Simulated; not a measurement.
**Nudged elastic band run: C2H11AlSi**

The input (input.yaml):

```yaml
crystal:
  periodic: [false, false, false]
  atoms:
    - { symbol: Al, position_ang: [-0.028343, -0.441744, 0.031213] }
    - { symbol: H, position_ang: [-0.145209, -1.229143, 1.413504] }
    - { symbol: C, position_ang: [1.749307, -0.188321, -0.762866] }
    - { symbol: H, position_ang: [2.059412, -1.097136, -1.295921] }
    - { symbol: H, position_ang: [1.786288, 0.627948, -1.492669] }
    - { symbol: H, position_ang: [2.520124, -4.3e-05, -0.006952] }
    - { symbol: C, position_ang: [-1.672177, -0.023802, -0.958291] }
    - { symbol: H, position_ang: [-2.002249, -0.900251, -1.531918] }
    - { symbol: H, position_ang: [-2.503447, 0.236686, -0.293562] }
    - { symbol: H, position_ang: [-1.549928, 0.79141, -1.679938] }
    - { symbol: Si, position_ang: [0.075028, 2.925991, 1.041938] }
    - { symbol: H, position_ang: [1.24042, 3.405532, 1.816867] }
    - { symbol: H, position_ang: [0.244461, 3.220562, -0.39724] }
    - { symbol: H, position_ang: [-1.181021, 3.516422, 1.554427] }
    - { symbol: H, position_ang: [-0.011466, 1.447688, 1.221808] }
basis:
  gaussian: { orbitals: "6-31G*" }
hamiltonian:
  xc: cam_b3lyp
neb:
  order_check: false
  images: 9
  f_tol: 0.05
  max_iterations: 60
  final_atoms:
    - { symbol: Al, position_ang: [0.03875437, 0.83101162, -0.46070744] }
    - { symbol: H, position_ang: [-0.35098158, -0.81945372, 1.88450596] }
    - { symbol: C, position_ang: [1.73992037, -0.00737049, -0.96597776] }
    - { symbol: H, position_ang: [1.63451986, -1.07305295, -1.19613176] }
    - { symbol: H, position_ang: [2.14585438, 0.47397729, -1.86595905] }
    - { symbol: H, position_ang: [2.50884809, 0.09458572, -0.19220362] }
    - { symbol: C, position_ang: [-1.66790133, 0.01605937, -0.98356728] }
    - { symbol: H, position_ang: [-1.63106004, -1.0794338, -0.9448203] }
    - { symbol: H, position_ang: [-2.51615655, 0.34765213, -0.37527072] }
    - { symbol: H, position_ang: [-1.90476603, 0.27993662, -2.02423768] }
    - { symbol: Si, position_ang: [0.09856351, 3.00688077, 0.69279769] }
    - { symbol: H, position_ang: [0.90296607, 2.95278901, 1.9491299] }
    - { symbol: H, position_ang: [0.72738241, 4.06929481, -0.14593435] }
    - { symbol: H, position_ang: [-1.24624187, 3.52089916, 1.07967025] }
    - { symbol: H, position_ang: [0.10149836, -0.32197654, 2.20910616] }
  initial_path:
    images:
      - { positions_ang: [[-0.028343, -0.441744, 0.031213], [-0.145209, -1.229143, 1.413504], [1.749307, -0.188321, -0.762866], [2.059412, -1.097136, -1.295921], [1.786288, 0.627948, -1.492669], [2.520124, -4.3e-05, -0.006952], [-1.672177, -0.023802, -0.958291], [-2.002249, -0.900251, -1.531918], [-2.503447, 0.236686, -0.293562], [-1.549928, 0.79141, -1.679938], [0.075028, 2.925991, 1.041938], [1.24042, 3.405532, 1.816867], [0.244461, 3.220562, -0.39724], [-1.181021, 3.516422, 1.554427], [-0.011466, 1.447688, 1.221808]] }
      - { positions_ang: [[-0.02258186, -0.35379386, 0.02087952], [-0.11783576, -0.99315308, 1.5085916], [1.74164253, -0.14586225, -0.80973991], [2.05602589, -1.08118627, -1.27507738], [1.74472048, 0.6135266, -1.5866168], [2.51155396, 0.1095689, -0.08331366], [-1.67793703, -0.01489691, -0.96924294], [-2.05404622, -0.90333869, -1.3874364], [-2.46426092, 0.36775519, -0.37261213], [-1.53880381, 0.65285672, -1.76411362], [0.0823032, 2.83290165, 1.00700881], [1.12863044, 3.21817443, 1.89578312], [0.38538207, 3.2287338, -0.32191908], [-1.19166312, 3.41823942, 1.42487406], [-0.00192987, 1.34227334, 1.3733348]] }
      - { positions_ang: [[-0.01682072, -0.26584372, 0.01054604], [-0.09046251, -0.75716316, 1.6036792], [1.73397807, -0.10340349, -0.85661382], [2.05263979, -1.06523655, -1.25423377], [1.70315296, 0.59910521, -1.6805646], [2.50298392, 0.21918079, -0.15967532], [-1.68369705, -0.00599182, -0.98019488], [-2.10584343, -0.90642638, -1.2429548], [-2.42507483, 0.49882438, -0.45166226], [-1.52767963, 0.51430344, -1.84828924], [0.0895784, 2.7398123, 0.97207963], [1.01684088, 3.03081686, 1.97469925], [0.52630314, 3.23690561, -0.24659816], [-1.20230524, 3.32005684, 1.29532112], [0.00760627, 1.23685869, 1.5248616]] }
      - { positions_ang: [[-0.01105957, -0.17789358, 0.00021256], [-0.06308927, -0.52117324, 1.6987668], [1.7263136, -0.06094474, -0.90348773], [2.04925368, -1.04928682, -1.23339015], [1.66158544, 0.58468381, -1.7745124], [2.49441389, 0.32879269, -0.23603697], [-1.68945708, 0.00291328, -0.99114682], [-2.15764065, -0.90951407, -1.0984732], [-2.38588875, 0.62989357, -0.53071239], [-1.51655544, 0.37575016, -1.93246485], [0.09685359, 2.64672295, 0.93715044], [0.90505132, 2.84345929, 2.05361537], [0.66722421, 3.24507741, -0.17127724], [-1.21294736, 3.22187426, 1.16576819], [0.0171424, 1.13144403, 1.6763884]] }
      - { positions_ang: [[-0.00529843, -0.08994344, -0.01012092], [-0.03571603, -0.28518331, 1.7938544], [1.71864913, -0.01848598, -0.95036164], [2.04586758, -1.0333371, -1.21254654], [1.62001792, 0.57026241, -1.8684602], [2.48584385, 0.43840459, -0.31239863], [-1.69521711, 0.01181837, -1.00209876], [-2.20943787, -0.91260176, -0.9539916], [-2.34670267, 0.76096275, -0.60976252], [-1.50543125, 0.23719688, -2.01664047], [0.10412879, 2.5536336, 0.90222125], [0.79326175, 2.65610172, 2.13253149], [0.80814528, 3.25324921, -0.09595632], [-1.22358947, 3.12369168, 1.03621525], [0.02667853, 1.02602937, 1.8279152]] }
      - { positions_ang: [[0.00046271, -0.0019933, -0.0204544], [-0.00834278, -0.04919339, 1.888942], [1.71098466, 0.02397277, -0.99723555], [2.04248147, -1.01738737, -1.19170292], [1.57845039, 0.55584101, -1.962408], [2.47727381, 0.54801649, -0.38876029], [-1.70097714, 0.02072346, -1.01305069], [-2.26123509, -0.91568945, -0.80951], [-2.30751658, 0.89203194, -0.68881264], [-1.49430707, 0.0986436, -2.10081609], [0.11140399, 2.46054425, 0.86729206], [0.68147219, 2.46874415, 2.21144761], [0.94906636, 3.26142102, -0.0206354], [-1.23423159, 3.0255091, 0.90666231], [0.03621467, 0.92061472, 1.97944201]] }
      - { positions_ang: [[0.00812104, 0.16460769, -0.10850501], [-0.07687054, -0.20324546, 1.88805479], [1.7167718, 0.01770412, -0.99098399], [1.96088915, -1.02852049, -1.19258869], [1.69193119, 0.53946827, -1.94311821], [2.48358867, 0.45733033, -0.34944896], [-1.69436198, 0.01979064, -1.00715401], [-2.13520008, -0.94843832, -0.83657206], [-2.34924458, 0.78315598, -0.62610426], [-1.57639886, 0.1349022, -2.08550041], [0.10883589, 2.56981156, 0.83239319], [0.72577097, 2.56555312, 2.15898407], [0.90472957, 3.42299578, -0.04569519], [-1.23663365, 3.12458711, 0.9412639], [0.0492714, 0.67209647, 2.02537484]] }
      - { positions_ang: [[0.01577938, 0.33120867, -0.19655562], [-0.1453983, -0.35729752, 1.88716758], [1.72255895, 0.01143547, -0.98473243], [1.87929683, -1.0396536, -1.19347446], [1.80541199, 0.52309552, -1.92382842], [2.48990352, 0.36664418, -0.31013762], [-1.68774681, 0.01885782, -1.00125733], [-2.00916507, -0.98118719, -0.86363412], [-2.39097257, 0.67428002, -0.56339588], [-1.65849065, 0.17116081, -2.07018473], [0.1062678, 2.67907886, 0.79749432], [0.77006975, 2.66236209, 2.10652053], [0.86039278, 3.58457054, -0.07075498], [-1.2390357, 3.22366512, 0.97586549], [0.06232814, 0.42357821, 2.07130767]] }
      - { positions_ang: [[0.02343771, 0.49780965, -0.28460623], [-0.21392606, -0.51134959, 1.88628037], [1.72834609, 0.00516682, -0.97848088], [1.7977045, -1.05078672, -1.19436023], [1.91889278, 0.50672278, -1.90453863], [2.49621838, 0.27595803, -0.27082629], [-1.68113165, 0.017925, -0.99536065], [-1.88313006, -1.01393606, -0.89069618], [-2.43270057, 0.56540405, -0.50068749], [-1.74058245, 0.20741941, -2.05486904], [0.1036997, 2.78834616, 0.76259544], [0.81436852, 2.75917106, 2.05405698], [0.81605599, 3.7461453, -0.09581477], [-1.24143776, 3.32274314, 1.01046707], [0.07538488, 0.17505996, 2.1172405]] }
      - { positions_ang: [[0.03109604, 0.66441064, -0.37265683], [-0.28245382, -0.66540165, 1.88539316], [1.73413323, -0.00110184, -0.97222932], [1.71611218, -1.06191983, -1.19524599], [2.03237358, 0.49035003, -1.88524884], [2.50253324, 0.18527188, -0.23151495], [-1.67451649, 0.01699219, -0.98946396], [-1.75709505, -1.04668493, -0.91775824], [-2.47442856, 0.45652809, -0.43797911], [-1.82267424, 0.24367802, -2.03955336], [0.10113161, 2.89761347, 0.72769657], [0.8586673, 2.85598004, 2.00159344], [0.7717192, 3.90772005, -0.12087456], [-1.24383981, 3.42182115, 1.04506866], [0.08844162, -0.07345829, 2.16317333]] }
      - { positions_ang: [[0.03875437, 0.83101162, -0.46070744], [-0.35098158, -0.81945372, 1.88450596], [1.73992037, -0.00737049, -0.96597776], [1.63451986, -1.07305295, -1.19613176], [2.14585438, 0.47397729, -1.86595905], [2.50884809, 0.09458572, -0.19220362], [-1.66790133, 0.01605937, -0.98356728], [-1.63106004, -1.0794338, -0.9448203], [-2.51615655, 0.34765213, -0.37527072], [-1.90476603, 0.27993662, -2.02423768], [0.09856351, 3.00688077, 0.69279769], [0.90296607, 2.95278901, 1.9491299], [0.72738241, 4.06929481, -0.14593435], [-1.24624187, 3.52089916, 1.07967025], [0.10149836, -0.32197654, 2.20910616]] }
```

Run as:

```bash
$ dft run input.yaml --threads 4 --pin off --max-ram 5120MiB --backend cpu --events-out ev --progress --plain --runs-dir out
```

Output, in part (warnings, iteration lines, the closing report on the highest movable image, with atoms numbered from 0):

```
NEB end point (image 0): max|allowed force component| = 7.529e-3 eV/Å (the criterion of neb.relax_end_points is 1.000e-2)
NEB end point (image 10): max|allowed force component| = 2.718e-2 eV/Å (the criterion of neb.relax_end_points is 1.000e-2)
NEB iter   1: max|band force component| = 2.777e0 eV/Å  barrier→ = 2.8986 eV  barrier← = 2.5991 eV  Δτ_max = 0.2000 Å  (272 SCF iters)
NEB iter   2: max|band force component| = 1.889e0 eV/Å  barrier→ = 1.8792 eV  barrier← = 1.5797 eV  Δτ_max = 0.2000 Å  (249 SCF iters)
NEB iter   3: max|band force component| = 6.246e-1 eV/Å  barrier→ = 1.4013 eV  barrier← = 1.1018 eV  Δτ_max = 0.1981 Å  (240 SCF iters)
NEB iter   4: max|band force component| = 9.029e-1 eV/Å  barrier→ = 1.6745 eV  barrier← = 1.3750 eV  Δτ_max = 0.1004 Å  (234 SCF iters)
NEB iter   5: max|band force component| = 7.178e-1 eV/Å  barrier→ = 1.6120 eV  barrier← = 1.3125 eV  Δτ_max = 0.1000 Å  (229 SCF iters)
NEB iter   6: max|band force component| = 5.663e-1 eV/Å  barrier→ = 1.4210 eV  barrier← = 1.1215 eV  Δτ_max = 0.0999 Å  (223 SCF iters)
NEB iter   7: max|band force component| = 9.977e-1 eV/Å  barrier→ = 1.3232 eV  barrier← = 1.0237 eV  CI = image 5  Δτ_max = 0.1815 Å  (222 SCF iters)
NEB iter   8: max|band force component| = 6.361e-1 eV/Å  barrier→ = 1.5618 eV  barrier← = 1.2623 eV  CI = image 5  Δτ_max = 0.1349 Å  (221 SCF iters)
NEB iter   9: max|band force component| = 2.410e-1 eV/Å  barrier→ = 1.4934 eV  barrier← = 1.1939 eV  CI = image 5  Δτ_max = 0.1742 Å  (221 SCF iters)
NEB iter  10: max|band force component| = 3.184e-1 eV/Å  barrier→ = 1.5008 eV  barrier← = 1.2013 eV  CI = image 5  Δτ_max = 0.0856 Å  (226 SCF iters)
NEB iter  11: max|band force component| = 1.099e-1 eV/Å  barrier→ = 1.4748 eV  barrier← = 1.1753 eV  CI = image 5  Δτ_max = 0.0544 Å  (220 SCF iters)
NEB iter  12: max|band force component| = 1.369e-1 eV/Å  barrier→ = 1.4653 eV  barrier← = 1.1658 eV  CI = image 5  Δτ_max = 0.0272 Å  (217 SCF iters)
NEB iter  13: max|band force component| = 3.630e-2 eV/Å  barrier→ = 1.4635 eV  barrier← = 1.1640 eV  CI = image 5  Δτ_max = 0.0544 Å  (217 SCF iters)
NEB iter  14: max|band force component| = 1.529e-1 eV/Å  barrier→ = 1.4612 eV  barrier← = 1.1617 eV  CI = image 5  Δτ_max = 0.1084 Å  (24 SCF iters)
NEB iter  15: max|band force component| = 1.673e-1 eV/Å  barrier→ = 1.4576 eV  barrier← = 1.1581 eV  CI = image 5  Δτ_max = 0.1804 Å  (218 SCF iters)
NEB iter  16: max|band force component| = 1.054e-1 eV/Å  barrier→ = 1.4554 eV  barrier← = 1.1559 eV  CI = image 5  Δτ_max = 0.0692 Å  (223 SCF iters)
NEB iter  17: max|band force component| = 7.487e-2 eV/Å  barrier→ = 1.4545 eV  barrier← = 1.1550 eV  CI = image 5  Δτ_max = 0.1002 Å  (217 SCF iters)
NEB iter  18: max|band force component| = 8.017e-2 eV/Å  barrier→ = 1.4536 eV  barrier← = 1.1541 eV  CI = image 5  Δτ_max = 0.0501 Å  (219 SCF iters)
NEB iter  19: max|band force component| = 6.596e-2 eV/Å  barrier→ = 1.4522 eV  barrier← = 1.1527 eV  CI = image 5  Δτ_max = 0.0501 Å  (220 SCF iters)
NEB iter  20: max|band force component| = 3.508e-2 eV/Å  barrier→ = 1.4515 eV  barrier← = 1.1520 eV  CI = image 5  Δτ_max = 0.0500 Å  (217 SCF iters)
NEB iter  21: max|band force component| = 2.370e-1 eV/Å  barrier→ = 1.4506 eV  barrier← = 1.1511 eV  CI = image 5  Δτ_max = 0.0500 Å  (24 SCF iters)
NEB iter  22: max|band force component| = 2.477e-1 eV/Å  barrier→ = 1.4499 eV  barrier← = 1.1504 eV  CI = image 5  Δτ_max = 0.0941 Å  (216 SCF iters)
NEB iter  23: max|band force component| = 4.008e-2 eV/Å  barrier→ = 1.4496 eV  barrier← = 1.1501 eV  CI = image 5  Δτ_max = 0.0000 Å  (435 SCF iters)
Total energy: -16723.83632484 eV, -614.5896491145 hartree
Atom 0 at     0.014915     0.213564    -0.153706 Å, force     0.005300     0.004101     0.000064 eV/Å
Atom 1 at    -0.107599    -0.271868     1.500546 Å, force     0.000945     0.005476    -0.000431 eV/Å
Atom 2 at     1.836016    -0.126832    -0.778109 Å, force     0.002854     0.000483    -0.000351 eV/Å
Atom 3 at     1.962770    -1.173252    -1.076280 Å, force    -0.000067    -0.000493    -0.000206 eV/Å
Atom 4 at     2.088497     0.490077    -1.646791 Å, force    -0.000097    -0.000326     0.000510 eV/Å
Atom 5 at     2.577354     0.081629    -0.000066 Å, force    -0.000907     0.000168     0.000120 eV/Å
Atom 6 at    -1.742387     0.050589    -0.994507 Å, force    -0.011615    -0.004415    -0.008258 eV/Å
Atom 7 at    -1.915167    -0.970890    -1.351149 Å, force     0.000110     0.003292     0.003562 eV/Å
Atom 8 at    -2.549696     0.292150    -0.295743 Å, force     0.003439     0.001196    -0.001154 eV/Å
Atom 9 at    -1.844610     0.715616    -1.858373 Å, force     0.002706    -0.002417     0.002715 eV/Å
Atom 10 at     0.061310     2.640249     0.918951 Å, force     0.003551     0.002984     0.004177 eV/Å
Atom 11 at     1.180093     3.019062     1.822912 Å, force     0.001656    -0.000758    -0.000074 eV/Å
Atom 12 at     0.275326     3.364749    -0.366870 Å, force    -0.001899    -0.004147    -0.002678 eV/Å
Atom 13 at    -1.205371     3.150617     1.507653 Å, force    -0.001194    -0.002328     0.002510 eV/Å
Atom 14 at    -0.050251     0.816338     1.431932 Å, force    -0.004781    -0.002816    -0.000504 eV/Å
Dipole moment:    -0.001956    -0.140885    -0.074744 e Å
```

The forces met the threshold. The band force fell under the threshold earlier too, but the program's further tests of the path sent the band on. A vibrational analysis at the climbing image gives one clearly imaginary mode, 1282i cm⁻¹: a first-order saddle point. The orbitals stay closed-shell, which can raise the energy where a bond breaks towards radicals; this wasn't checked here.

Final band (atoms are numbered from 1 in the order of the input):

```json
{"image": "0", "path coordinate (Å)": "0.00", "energy (kJ/mol)": "0.0", "Al1–H2 (Å)": "1.60", "Si11–H15 (Å)": "1.49", "Al1–Si11 (Å)": "3.52"}
{"image": "1", "path coordinate (Å)": "0.39", "energy (kJ/mol)": "0.7", "Al1–H2 (Å)": "1.59", "Si11–H15 (Å)": "1.49", "Al1–Si11 (Å)": "3.43"}
{"image": "2", "path coordinate (Å)": "0.79", "energy (kJ/mol)": "6.9", "Al1–H2 (Å)": "1.59", "Si11–H15 (Å)": "1.49", "Al1–Si11 (Å)": "3.25"}
{"image": "3", "path coordinate (Å)": "1.18", "energy (kJ/mol)": "26.8", "Al1–H2 (Å)": "1.59", "Si11–H15 (Å)": "1.49", "Al1–Si11 (Å)": "3.05"}
{"image": "4", "path coordinate (Å)": "1.57", "energy (kJ/mol)": "82.7", "Al1–H2 (Å)": "1.63", "Si11–H15 (Å)": "1.61", "Al1–Si11 (Å)": "2.82"}
{"image": "5", "path coordinate (Å)": "1.96", "energy (kJ/mol)": "139.9", "Al1–H2 (Å)": "1.73", "Si11–H15 (Å)": "1.90", "Al1–Si11 (Å)": "2.65"}
{"image": "6", "path coordinate (Å)": "2.56", "energy (kJ/mol)": "67.0", "Al1–H2 (Å)": "2.04", "Si11–H15 (Å)": "2.41", "Al1–Si11 (Å)": "2.47"}
{"image": "7", "path coordinate (Å)": "3.16", "energy (kJ/mol)": "36.2", "Al1–H2 (Å)": "2.37", "Si11–H15 (Å)": "2.86", "Al1–Si11 (Å)": "2.45"}
{"image": "8", "path coordinate (Å)": "3.76", "energy (kJ/mol)": "29.3", "Al1–H2 (Å)": "2.74", "Si11–H15 (Å)": "3.31", "Al1–Si11 (Å)": "2.46"}
{"image": "9", "path coordinate (Å)": "4.36", "energy (kJ/mol)": "28.9", "Al1–H2 (Å)": "2.89", "Si11–H15 (Å)": "3.58", "Al1–Si11 (Å)": "2.46"}
{"image": "10", "path coordinate (Å)": "4.96", "energy (kJ/mol)": "28.9", "Al1–H2 (Å)": "2.89", "Si11–H15 (Å)": "3.66", "Al1–Si11 (Å)": "2.46"}
```

The run took 5.7 min on 4 threads of Arm Neoverse V1, with other jobs on the host, peak memory 0.25 GiB.
